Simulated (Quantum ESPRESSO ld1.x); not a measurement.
All-electron atom: Am31+ in [Kr] 4d10 4f14 5s2 5p2.

Method: scalar-relativistic Kohn-Sham, LDA (Slater exchange, VWN5 correlation), spin-polarised, spherical densities, point nucleus; open shells are filled with parallel spins first; computed with ld1.x of Quantum ESPRESSO 7.5.

Energy parts (eV):
| part | energy |
|---|---|
| total | -814922.0 |
| kinetic | 975732.2 |
| electron-nucleus | -2019162.8 |
| Hartree | 240738.1 |
| exchange-correlation | -12229.5 |

Orbitals (lengths in bohr, moments of r in powers of bohr; r(90%) holds 90 % of the orbital's charge):
orbital,occ.,eigenvalue (eV),r(90%)
1s up,1,-126496,0.0242
1s down,1,-126495,0.0242
2s up,1,-24686.6,0.0853
2s down,1,-24686.2,0.0853
2p up,3,-20421.4,0.0840
2p down,3,-20420.8,0.0840
3s up,1,-6956.93,0.207
3s down,1,-6956.41,0.207
3p up,3,-5782.08,0.218
3p down,3,-5781.53,0.218
3d up,5,-4820.53,0.205
3d down,5,-4820.00,0.205
4s up,1,-2437.78,0.431
4s down,1,-2436.93,0.431
4p up,3,-2050.65,0.469
4p down,3,-2049.68,0.468
4d up,5,-1682.41,0.493
4d down,5,-1681.31,0.492
4f up,7,-1301.10,0.494
4f down,7,-1299.98,0.493
5s up,1,-1148.63,0.809
5s down,1,-1143.76,0.808
5p up,2,-1007.33,0.881
5p down,0,-1002.03,0.881
5d up,0,-861.218,0.954
5d down,0,-855.859,0.955
6s up,0,-674.279,1.32
6s down,0,-671.072,1.32

The highest occupied level is 5p up at -1007.3 eV. Summed over all electrons, <r^2> = 5.956 bohr^2, which gives a Langevin (diamagnetic) susceptibility term of -4.72 x 10^-6 cm^3/mol. Spin moment in Bohr magnetons: 2. For comparison, the ionisation energy in NIST's Atomic Spectra Database is 1090 eV (theoretical). In exact Kohn-Sham theory the highest level is minus the ionisation energy; the functional's error, spin-orbit coupling or QED terms that a run lacks, the filling of open shells and the uncertainty of a tabulated value can all part the two. The density falls to 0.001 e/bohr^3 at r = 1.36 bohr.

Beside tabulated values, note that scalar-relativistic runs lack spin-orbit coupling.

Cost: the run behind this took 0.97 s of wall time on one thread (processor not recorded).
